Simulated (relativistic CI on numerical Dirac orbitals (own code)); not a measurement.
Radial Dirac CI calculation of C.

Command:

```sh
python run_levels.py task.json out
```

Input:

```
atom C  Z=6  charge=0  electrons=6
nucleus A=12  rms_radius_fm=2.4702
hamiltonian dirac-coulomb  breit=on  qed=on  c_scale=1
orbitals kli  potential=per-configuration
slater_scale 1
correlation none
mixing on
grid step=0.0125 r_max=102.8
scf mixing=0.4 start=green max_iterations=150 tolerance=1e-06 node_fill=0.5
configurations
  [He] 2s2 2p2
  [He] 2s 2p3
  [He] 2s2 2p 3s
end
```

Output:

```
SCF 1: [He] 2s2 2p2
 iter      energy (Ha)   residual   last orbital (Ha)
    1       -37.658955   1.90e-01     -0.36630
    2       -37.672095   8.57e-02     -0.35757
    3       -37.671667   1.17e-02     -0.36803
    4       -37.672058   2.09e-03     -0.37996
    5       -37.672242   6.02e-04     -0.38077
    6       -37.672164   1.44e-05     -0.38049
    7       -37.672161   1.63e-05     -0.38047
    8       -37.672164   9.27e-07     -0.38048
SCF 2: [He] 2s 2p3
 iter      energy (Ha)   residual   last orbital (Ha)
    1       -37.335017   1.80e-01     -0.36630
    2       -37.349231   7.77e-02     -0.35570
    3       -37.350476   1.15e-02     -0.36561
    4       -37.350737   1.43e-03     -0.37568
    5       -37.350879   8.59e-04     -0.37632
    6       -37.350807   4.22e-05     -0.37585
    7       -37.350810   2.19e-05     -0.37585
    8       -37.350812   7.98e-07     -0.37587
SCF 3: [He] 2s2 2p 3s
 iter      energy (Ha)   residual   last orbital (Ha)
    1       -37.411123   1.00e-01     -0.12823
    2       -37.426120   6.31e-02     -0.12586
    3       -37.431856   1.06e-02     -0.12240
    4       -37.431583   1.04e-03     -0.12163
    5       -37.431479   6.70e-04     -0.12158
    6       -37.431537   1.15e-05     -0.12162
    7       -37.431537   1.16e-05     -0.12163
    8       -37.431536   3.97e-06     -0.12163
    9       -37.431536   1.89e-07     -0.12163
orbital energies (Ha): 1s -10.1487  2s -0.6991  2p1/2 -0.3808  2p3/2 -0.3805
configuration averages (Ha): Dirac-Coulomb, Breit, QED
  2s2 2p2                        -37.672164    0.002739    0.001654
  2s 2p3                         -37.350812    0.002715    0.001616
  2s2 2p 3s                      -37.431536    0.002721    0.001668
levels: no., configuration, term, J, E (cm-1), weight
   1 2s2 2p2                3P   0                0.0  1.00
   2 2s2 2p2                3P   1               17.7  1.00
   3 2s2 2p2                3P   2               48.0  1.00
   4 2s2 2p2                1D   2            12084.1  1.00
   5 2s 2p3                 5S*  2            21414.3  1.00
   6 2s2 2p2                1S   0            30169.7  1.00
   7 2s2 2p 3s              3P*  0            58335.0  0.99
   8 2s2 2p 3s              3P*  1            58356.6  0.99
   9 2s2 2p 3s              3P*  2            58401.9  0.99
  10 2s2 2p 3s              1P*  1            59966.1  1.00
  11 2s 2p3                 3D*  3            64296.3  1.00
  12 2s 2p3                 3D*  1            64298.9  1.00
  13 2s 2p3                 3D*  2            64299.8  1.00
  14 2s 2p3                 3P*  1            76641.3  0.99
lowest total energy -37.695378 Ha
end: converged
```

Against the reference input this run has: SCF tolerance 1e-06, node fill of the KLI weights 0.5. The reference run ends at -37.698065 Ha with Breit and QED terms.

With so few configurations and no correlation, terms lie too far apart (by 10 to 50 % or more near neutrality), their order can be wrong, and levels of other configurations are missing.

Run time about 0.12 s of CPU on one thread of Neoverse-N1 (shared host).
